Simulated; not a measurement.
Input (wB97X/def2-TZVPD):

Input:
```yaml
crystal:
  periodic: [false, false, false]
  atoms:
    - {symbol: Y, position_ang: [1.03994636, -0.42123714, 0.06527314]}
    - {symbol: O, position_ang: [1.92767356, -0.18019520, -1.53650532]}
    - {symbol: Br, position_ang: [-1.59940847, 0.51056600, 0.27846830]}
basis:
  gaussian:
    orbitals: def2-TZVPD
hamiltonian:
  xc: {name: wB97X}
total_charge: -1
magnetization: {spin_polarized: true, initial_magnetization: 1}
```

Output:

```
Functional definition: wB97X
integrals: 0.09 GiB planned
997 factors; their error is unknown
integrals: 0.12 GiB planned
224 factors; integrals over basis functions are off by at most 4.1e-5 eV
mean field: 1.05 GiB planned
mean field evaluation 1: about -73136.1076 eV, gradient 3.2e1 eV
mean field evaluation 2: about -73111.1388 eV, gradient 8.7e1 eV
mean field evaluation 4: about -73141.0278 eV, gradient 2.4e0 eV
mean field evaluation 8: about -73141.1282 eV, gradient 2.7e-1 eV
mean field evaluation 16: about -73141.3476 eV, gradient 2.8e-3 eV
mean field -73141.34762422 eV, -2687.8949482041 hartree, gradient 7.2e-5 eV, S^2 0.750699; 1 other end points of the search recorded, 0 dependent functions left out
reference -73141.34760390 eV, -2687.8949474573 hartree; 28, 27 occupied and 109, 110 virtual orbitals, 997 factors
Total energy: -73141.34760390 eV, -2687.8949474573 hartree
```
